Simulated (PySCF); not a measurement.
Ranking problems on computed properties.

All species are isolated and taken at one optimised geometry, non-relativistic unless stated; the electronic structure was computed with PySCF and density fitting.

Dipoles, sizes and rotational constants follow the conformer. The torsions of the flexible species, by atom-mapped SMILES:
- `[CH:1]#[C:2][CH2:3][C:4](=[O:5])[NH:6][CH2:7][CH3:8]`: C2–C3–C4–O5 -149°, C3–C4–N6–C7 -176°, C4–N6–C7–C8 112°
- `[CH3:1][CH2:2][PH:3][c:4]1[cH:5][cH:6][s:7][cH:8]1`: C1–C2–P3–C4 51°, C2–P3–C4–C5 73°
- `[CH2:1]=[C:2]([CH3:3])[C:4](=[CH2:5])[C:6]([NH2:7])=[O:8]`: C1–C2–C4–C5 -145°, C2–C4–C6–N7 35°, H–N7–C6–C4 179°, H–N7–C6–C4 -5°
- `[CH3:1][CH2:2][CH:3]([CH2:4][CH3:5])[CH2:6][OH:7]`: C1–C2–C3–C4 -73°, C2–C3–C4–C5 171°, C2–C3–C6–O7 -165°, H–O7–C6–C3 55°
- `[CH3:1][CH2:2][CH2:3][NH:4][CH3:5]`: C1–C2–C3–N4 174°, C2–C3–N4–C5 178°
- `[CH2:1]=[CH:2][C:3](=[O:4])[N:5]([CH3:6])[CH:7]=[CH2:8]`: C1–C2–C3–O4 -35°, C2–C3–N5–C6 172°, C3–N5–C7–C8 175°
- `[CH3:1][CH2:2][n:3]1[cH:4][nH+:5][cH:6][c:7]1[F:8]`: C1–C2–N3–C4 -90°
- `[CH3:1][CH2:2][O:3][CH2:4][O:5]/[C:6]([F:7])=[CH:8]/[F:9]`: C1–C2–O3–C4 172°, C2–O3–C4–O5 68°, O3–C4–O5–C6 172°, C4–O5–C6–F7 10°
- `[CH2:1]=[C:2]1[CH2:3][C@@H:4]1[NH:5][C:6]([CH3:7])=[O:8]`: C3–C4–N5–C6 143°, C4–N5–C6–C7 179°
- `[CH3:1][C@:2]1([NH:3][CH:4]=[O:5])[C@@H:6]2[CH2:7][C@H:8]12`: C1–C2–N3–C4 173°, C2–N3–C4–O5 -2°
- `[CH3:1][CH2:2][O:3][CH2:4]/[CH:5]=[CH:6]\[C:7]#[N:8]`: C1–C2–O3–C4 -177°, C2–O3–C4–C5 -71°, O3–C4–C5–C6 139°
- `[CH2:1]=[CH:2][CH:3]([CH:4]=[CH2:5])[C:6]([NH2:7])=[O:8]`: C1–C2–C3–C4 -118°, C2–C3–C4–C5 118°, C2–C3–C6–N7 -121°, H–N7–C6–C3 180°, H–N7–C6–C3 0°

Problem. Rank by dipole moment, highest first (PBE0/def2-SVPD at GFN2-xTB geometries).
A. `O=C(C(=C)C(C)=C)N`
B. `Cc1cpcc(C)p1`
C. `C#CCC(=O)NCC`
D. `C=CC(=O)N(C)C=C`
E. `CCPc1ccsc1`
F. `CCCNC`
G. `CCC(CC)CO`

Solution. A (3.94 D), C (3.42 D), D (2.50 D), G (1.67 D), E (1.26 D), F (0.91 D), B (0.42 D).

Problem. Give the two extremes of that set in atomic units.

Solution. `Cc1cpcc(C)p1`: 0.16 au; `C=C(C)C(=C)C(N)=O`: 1.55 au.

Problem. Rank by smallest rotational constant, lowest first (GFN2-xTB).
A. `CCNC(CC#C)=O`
B. `CCPc1ccsc1`
C. `C=CC(=O)N(C)C=C`
D. `CCN1C=[NH+]C=C1F`
E. `CCOCO/C(F)=C/F`
F. `C=C(C)C(=C)C(N)=O`
G. `CCCNC`

Solution. E (0.550 GHz), B (0.824 GHz), A (1.024 GHz), C (1.083 GHz), F (1.250 GHz), D (1.334 GHz), G (1.960 GHz).

Problem. Give the two extremes of that set in cm⁻¹.

Solution. `CCOCO/C(F)=C/F`: 0.0183 cm⁻¹; `CCCNC`: 0.0654 cm⁻¹.

Problem. Rank by HOMO energy, highest first (PBE0/def2-SVPD at GFN2-xTB geometries).
A. `CCC(CC)CO`
B. `C=C1C[C@@H]1NC(C)=O`
C. `C(#N)/C=C\COCC`
D. `[C@H]12C[C@@H]2[C@@]1(C)NC=O`
E. `C=C(C)C(=C)C(N)=O`
F. `CCPc1ccsc1`

Solution. F (-6.46 eV), D (-6.88 eV), B (-7.05 eV), E (-7.15 eV), A (-7.56 eV), C (-7.93 eV).

Problem. By how much do the two ends of that ranking differ?

Solution. By 1.47 eV, between `CCPc1ccsc1` and `CCOC/C=C\C#N`.

Problem. Rank by HOMO–LUMO gap, highest first (PBE0/def2-SVPD at GFN2-xTB geometries).
A. `CNCCC`
B. `CCn1c[nH+]cc1F`
C. `O=C(N)C(C=C)C=C`
D. `CCPc1ccsc1`
E. `Cc1cpcc(C)p1`

Solution. A (7.21 eV), C (7.06 eV), B (6.82 eV), D (5.87 eV), E (4.62 eV).

Problem. Rank by electronic spatial extent ⟨r²⟩ about the centre of nuclear charge, lowest first (PBE0/def2-SVPD at GFN2-xTB geometries).
A. `CCC(CC)CO`
B. `CCn1c[nH+]cc1F`
C. `C(=C)(C(C(N)=O)=C)C`
D. `C[C@]1(NC=O)[C@@H]2C[C@@H]21`
E. `C=CC(=O)N(C)C=C`

Solution. B (891 bohr²), D (921 bohr²), C (1004 bohr²), A (1027 bohr²), E (1090 bohr²).

Problem. Rank by lowest triplet excitation (Tamm–Dancoff), highest first (TDA PBE0/def2-SVPD at GFN2-xTB geometries).
A. `C[C@]1(NC=O)[C@@H]2C[C@@H]21`
B. `C=C(C)C(=C)C(N)=O`
C. `Cc1cpcc(C)p1`
D. `C(C(C(=O)N)C=C)=C`
E. `CCC(CC)CO`
F. `C#CCC(=O)NCC`
G. `C(CC)NC`

Solution. E (6.50 eV), G (5.70 eV), F (5.30 eV), A (4.95 eV), D (4.35 eV), B (3.29 eV), C (2.46 eV).

Cost: 13 timed runs behind this (TDDFT PBE0/def2-SVPD; inputs of 16 to 21 atoms) needed 17 s to 2.3 min of wall time each (median 46 s), on one thread of various AMD EPYC, Arm Neoverse and Intel Xeon processors (where recorded). Some hosts were shared with other jobs.
